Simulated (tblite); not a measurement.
C6H12F2O.
Numbering: `[CH3:1][CH2:2][O:3][C@H:4]([CH2:5][CH3:6])[CH:7]([F:8])[F:9]` (hydrogens: H10, H11, H12 on C1; H13, H14 on C2; H15 on C4; H16, H17 on C5; H18, H19, H20 on C6; H21 on C7)

Geometry (GFN2-xTB, Å), atoms numbered from 1 in this order:
```xyz
21
C6H12F2O angstrom
C      2.816   -0.660   -0.316
C      1.707   -0.066    0.537
O      0.562    0.093   -0.285
C     -0.647    0.348    0.381
C     -1.791    0.060   -0.598
C     -1.826   -1.414   -0.979
C     -0.704    1.814    0.851
F      0.047    2.004    1.967
F     -1.961    2.178    1.197
H      3.719   -0.768    0.277
H      3.018   -0.009   -1.161
H      2.518   -1.635   -0.693
H      2.023    0.901    0.948
H      1.468   -0.734    1.377
H     -0.742   -0.293    1.274
H     -1.632    0.666   -1.491
H     -2.736    0.353   -0.139
H     -2.008   -2.033   -0.104
H     -2.618   -1.595   -1.701
H     -0.877   -1.704   -1.420
H     -0.343    2.509    0.078
```

All values are computed: GFN2-xTB (tblite) harmonic vibrations without scaling, gas phase. Errors from tens to a few hundred cm⁻¹ against measured bands are possible. One conformer, not necessarily the lowest.

Harmonic wavenumbers (cm⁻¹): 42.2, 48.6, 76.2, 91.6, 161.5, 170.7, 204.6, 239.9, 260.7, 322.2, 347.3, 421.5, 486.6, 506.5, 573.6, 805.1, 838.1, 920.7, 935.6, 1007.1, 1026.8, 1032.5, 1090.6, 1092.9, 1105.2, 1116.7, 1134.3, 1146.9, 1163.4, 1223.3, 1250.7, 1260.0, 1265.0, 1285.1, 1317.8, 1342.5, 1354.2, 1400.4, 1407.1, 1463.7, 1474.3, 1490.6, 1493.7, 1494.5, 1500.4, 2846.1, 2872.3, 2905.0, 2912.3, 2995.9, 3002.9, 3037.3, 3049.3, 3051.1, 3053.5, 3057.5, 3058.2.

A = 1720, B = 1209, C = 753.3 MHz; mass 138.086 u (most abundant isotopes); point group C1, symmetry number 1.

Problem. Zero-point energy?

Solution. ½Σν̃ = 38117 cm⁻¹ = 455.98 kJ/mol.

Problem. What is S at 200 K and 1 bar for an ideal gas of classical rigid rotors and harmonic oscillators?

Solution. Translation 162.01, rotation 119.32, vibration 101.07: S = 382.4 J/(mol K).

Problem. And Cp and H(200 K) − H(0)?

Solution. Cp = 128.96 J/(mol K), of which vibrations give 95.70 (their classical limit is 57 R = 473.9); H(200 K) − H(0) = 17.18 kJ/mol without the zero-point energy, 10.53 from vibrations.

Problem. What must be added to the electronic energy to get the Gibbs energy at 200 K and 1 bar?

Solution. ZPE + [H(200 K) − H(0)] − T·S = 455.98 + 17.18 − 76.48 = 396.68 kJ/mol.

Problem. Which modes carry the vibrational entropy at 200 K?

Solution. 42.2 cm⁻¹: 18.26; 48.6 cm⁻¹: 17.09; 76.2 cm⁻¹: 13.42; 91.6 cm⁻¹: 11.93; 161.5 cm⁻¹: 7.52; 170.7 cm⁻¹: 7.11 J/(mol K); the other 51 give 25.74 together.

Problem. How do the functions run with temperature in this model?

Solution. 
```
 T (K)  S (J/(mol K))  Cp (J/(mol K))  H − H(0) (kJ/mol)  G − H(0) (kJ/mol)  ln q(vib)
   150          348.0           110.7              11.19             -41.02       4.20
   250          413.2           148.1              24.10             -79.20       7.37
298.15          441.0           168.1              31.71             -99.77       8.81
   400          496.6           212.3              51.09            -147.54      11.75
   600          597.4           286.0             101.31            -257.12      17.31
   900          728.3           358.4             198.88            -456.55      25.16
```

q(vib) and H(0) count from the zero-point level.

Hindered rotation and anharmonicity are outside this model. Other conformers, if any are populated, would add a mixing term that is left out. The structure is chiral; the term R ln 2 for an equal mix with its mirror image is left out.

The run took 1.2 s of wall time on Arm Neoverse N1, one thread, shared host with 64 logical CPUs at a one-minute load of 53. This covers the Hessian and the dipole derivatives.
